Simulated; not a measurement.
Reaction (redistribution): `C=CB[SeH]` + `C[SiH](O)F` → `FB[SeH]` + `C=C[SiH](C)O`

Calculated with an electronic-structure code (gas phase, PBE0-D4/def2-TZVP geometries, no zero-point term in ΔE). CCSD(T)/CBS adds triple-zeta CCSD(T) − MP2 to the extrapolated MP2 energy (def2 sets, frozen cores). Functionals use def2-TZVPP. B3LYP here is the variant with VWN-RPA as its local correlation; programs differ in this. HSE06 is defined as in plane-wave codes. For Se outer-core shells are correlated without core-valence functions, which leaves a few kJ/mol of doubt a bond. Scalar relativity is left out up to krypton. One conformer a species, not always the lowest.

| level | ΔE (kJ/mol) | difference from CCSD(T)/CBS |
| --- | --- | --- |
| LDA (SPW92) | 50.7 | -6.8 |
| PBE-D4 | 49.3 | -8.2 |
| revPBE-D4 | 47.9 | -9.6 |
| BLYP-D4 | 51.4 | -6.1 |
| r2SCAN-D4 | 54.8 | -2.7 |
| B97M-V | 57.9 | 0.4 |
| PBE0-D4 | 51.5 | -6.0 |
| B3LYP-D4 | 53.4 | -4.1 |
| r2SCANh-D4 | 55.2 | -2.3 |
| r2SCAN0-D4 | 55.7 | -1.8 |
| BHLYP-D4 | 56.3 | -1.2 |
| CAM-B3LYP-D4 | 53.5 | -4.0 |
| ωB97X-V | 50.9 | -6.6 |
| ωB97M-V | 51.4 | -6.1 |
| B2PLYP | 56.9 | -0.6 |
| PBE-QIDH | 55.7 | -1.8 |
| PBE | 50.9 | -6.6 |
| revPBE | 50.3 | -7.2 |
| r2SCAN | 55.4 | -2.1 |
| PBE0 | 52.9 | -4.6 |
| B3LYP | 55.8 | -1.7 |
| r2SCANh | 55.8 | -1.7 |
| r2SCAN0 | 56.3 | -1.2 |
| HSE06 | 52.9 | -4.6 |
| CAM-B3LYP | 55.0 | -2.5 |
| LC-ωPBE | 50.1 | -7.4 |
| RPA@PBE/def2-TZVPP | 52.1 | -5.4 |
| HF/def2-SVP | 39.1 | -18.4 |
| MP2/def2-SVP | 36.7 | -20.8 |
| CCSD/def2-SVP | 34.0 | -23.5 |
| CCSD(T)/def2-SVP | 33.2 | -24.3 |
| HF/def2-TZVPP | 58.8 | 1.3 |
| MP2/def2-TZVPP | 58.0 | 0.5 |
| CCSD/def2-TZVPP | 55.1 | -2.4 |
| CCSD(T)/def2-TZVPP | 54.5 | -3.0 |
| HF/def2-QZVPP | 60.4 | 2.9 |
| SCS-MP2/def2-QZVPP | 59.3 | 1.8 |
| HF/CBS(def2) | 60.6 | 3.1 |
| MP2/CBS(def2) | 60.9 | 3.4 |
| CCSD/CBS(def2) | 58.0 | 0.5 |
| CCSD(T)/CBS | 57.5 | 0 |

Largest T1 diagnostic among the species: 0.013.

Leaving LDA and LC-ωPBE aside and taking each functional with its dispersion term where it has one, the values spread over 10.0 kJ/mol, from revPBE-D4 to B97M-V. At CCSD(T), def2-SVP lies −24.3 kJ/mol from the extrapolated value and def2-TZVPP −3.0 kJ/mol.

CCSD(T)/CBS has its own doubt, a few kJ/mol and more with outer-core shells, so smaller differences from it don't rank the levels.

Wall times of runs on species here (5 to 13 atoms): BLYP-D4/def2-TZVPP single point (4 runs), 1.3 to 3.7 s each; PBE0-D4/def2-TZVPP single point (4 runs), 1.6 to 5.5 s each; r2SCAN0-D4/def2-TZVPP single point (4 runs), 3 to 9 s each; B3LYP-D4/def2-TZVPP single point (4 runs), 2.1 to 8.5 s each; wB97M-V/def2-TZVPP single point (4 runs), 7 to 21 s each; PBE0-D4/def2-TZVP vibrational analysis (4 runs), 41 s to 5.1 min each. They ran on 2 to 4 threads of Intel Xeon Platinum 8488C (where recorded). Some hosts were shared with other jobs. The program was a development build.
